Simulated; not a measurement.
Input:

Input:
```yaml
crystal:
  periodic: [false, false, false]
  atoms:
    - {symbol: Se, position_ang: [-0.00864249, -0.00762434, 0.27906957]}
    - {symbol: Cl, position_ang: [1.43397138, 1.69849167, -0.18873320]}
    - {symbol: Cl, position_ang: [-1.41668640, -1.68324300, -0.36940595]}
basis:
  gaussian:
    orbitals: def2-TZVPP
hamiltonian:
  xc: pbe
magnetization: {spin_polarized: true, initial_magnetization: 2}
correlation: {method: rpa, electrons: outside_noble_gas}
```

### Question
Predict the final energy.

### Answer
-3319.65401 Eh (RPA@PBE/def2-TZVPP) for triplet SeCl₂; the molecule's ground state is the closed-shell singlet. The basis has 132 functions, and 24 core orbitals are left uncorrelated.
